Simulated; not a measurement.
A set of 12 reactions (redistribution), with CCSD(T)/CBS values in kJ/mol:

| reaction | ΔE |
| --- | --- |
| `C[O][Al]([F])[Cl]` + `COB(Cl)Cl` → `C[O][Al]([F])[O]C` + `ClB(Cl)Cl` | 98.0 |
| `C[BH][AlH][OH]` + `O[Si]1(F)CO1` → `[BH2][AlH][OH]` + `CO[Si]1(F)CO1` | 104.7 |
| `CO[CH2][AlH2]` + `[CH3][Ga]([F])[SiH3]` → `CO[CH2][AlH][CH3]` + `[F][GaH][SiH3]` | 4.6 |
| `B[CH2][SnH2][Cl]` + `O[SiH2]CBr` → `B[SiH2]CBr` + `O[CH2][SnH2][Cl]` | 269.2 |
| `BC(F)BC` + `C[SiH](F)Br` → `B[SiH](F)Br` + `CBC(C)F` | 85.9 |
| `[NH2][SnH2][Cl]` + `[SiH]S` → `[SH][SnH2][Cl]` + `N[SiH]` | -54.3 |
| `C[NH][GaH][SH]` + `C[NH][SnH2][SiH3]` → `[SiH3][GaH][SH]` + `C[NH][SnH2][NH]C` | 47.7 |
| `F[Si](F)(F)BCl` + `F[SiH3]` → `F[Si](F)(F)F` + `[SiH3]BCl` | -26.6 |
| `[NH2][Ta](=[O])([OH])[OH]` + `[F][Cd][Cl]` → `[O]=[Ta]([OH])([OH])[F]` + `[NH2][Cd][Cl]` | -50.7 |
| `C=C[SiH](F)N[SiH2]F` + `O[SiH2]S[SiH2]Cl` → `O[SiH2]S[SiH2]F` + `C=C[SiH](F)N[SiH2]Cl` | 6.7 |
| `C[SiH2]BO[SiH3]` + `B[Si](F)(Cl)O[SiH3]` → `BB[SiH2]C` + `F[Si](Cl)(O[SiH3])O[SiH3]` | -35.1 |
| `[SiH3]NP` + `C[O][Al]([F])[O]C` → `F[SiH2]NP` + `C[O][AlH][O]C` | 23.5 |

Calculated with an electronic-structure code (gas phase, PBE0-D4/def2-TZVP geometries, no zero-point term in ΔE). CBS: MP2 limit from def2 TZ/QZ plus the TZ coupled-cluster correction, frozen cores. This one scheme is used for every species. DFT in def2-TZVPP. B3LYP here is the variant with VWN-RPA as its local correlation; programs differ in this. Elements past krypton have def2 core potentials. For Br, Cd, Ga, Sn, Ta outer-core shells are correlated without core-valence functions, which leaves a few kJ/mol of doubt a bond. Scalar relativity is left out up to krypton. Each species was taken in one conformer, which may not be the lowest. Close contacts that the SMILES don't draw, and that count in the energies: Br···B 2.66 Å in `B[SiH](F)Br`.

Task: Give the mean, mean absolute and largest difference (level minus CCSD(T)/CBS, kJ/mol) for: PBE-D4, B3LYP-D4, ωB97M-V, r2SCAN, PBE0, B3LYP, HF/def2-TZVPP, SCS-MP2/def2-TZVPP, CCSD/def2-TZVPP, HF/def2-QZVPP, MP2/def2-QZVPP, SCS-MP2/def2-QZVPP, HF/CBS(def2), CCSD/CBS(def2). (Estimate.)

Result: the program gave:
| level | mean | mean absolute | largest |
| --- | --- | --- | --- |
| PBE-D4 | -3.3 | 6.6 | -21.2 |
| B3LYP-D4 | -2.2 | 3.7 | -10.9 |
| ωB97M-V | -1.3 | 2.9 | -6.8 |
| r2SCAN | -2.5 | 4.0 | -10.8 |
| PBE0 | -2.3 | 3.9 | -15.9 |
| B3LYP | -2.0 | 4.1 | -13.5 |
| HF/def2-TZVPP | -1.0 | 6.8 | -20.2 |
| SCS-MP2/def2-TZVPP | -0.2 | 3.4 | -11.2 |
| CCSD/def2-TZVPP | -1.4 | 2.2 | -6.1 |
| HF/def2-QZVPP | -1.0 | 7.2 | -20.7 |
| MP2/def2-QZVPP | 1.8 | 4.1 | 17.0 |
| SCS-MP2/def2-QZVPP | 0.6 | 3.0 | 6.8 |
| HF/CBS(def2) | -1.0 | 7.2 | -20.8 |
| CCSD/CBS(def2) | 0.0 | 1.4 | 2.6 |

The largest T1 diagnostic in the set is 0.020, for `[O]=[Ta]([OH])([OH])[F]` (customary mark 0.02).

CCSD(T)/CBS is a level of theory with its own doubt, and the functionals carry their triple-zeta basis error, so these figures describe this set and don't rank the functionals.

Wall-clock times of runs on species here (3 to 15 atoms): PBE-D4/def2-TZVPP single point (47 runs), 0.65 to 12 s each on 2 to 4 threads, plus one NVIDIA H100 GPU for 4 of the runs; B3LYP-D4/def2-TZVPP single point (47 runs), 0.85 to 18 s each on 2 to 4 threads, plus one NVIDIA H100 GPU for 4 of the runs; wB97M-V/def2-TZVPP single point (47 runs), 2.7 to 26 s each on 2 to 4 threads, plus one NVIDIA H100 GPU for 4 of the runs; CCSD(T)/def2-QZVPP single point (7 runs), 5 to 50 s each on 2 to 4 threads, plus one NVIDIA H100 GPU for 3 of the runs; PBE0-D4/def2-TZVP relaxation (47 runs), 2.8 s to 4.3 min each on 2 to 4 threads, plus one NVIDIA H100 GPU for 5 of the runs; PBE0-D4/def2-TZVP vibrational analysis (32 runs), 7.5 s to 3.9 min each on 2 to 4 threads. They ran on various AMD EPYC, Arm Neoverse and Intel Xeon processors (where recorded). Some hosts and some GPUs were shared with other jobs. The program was a development build.
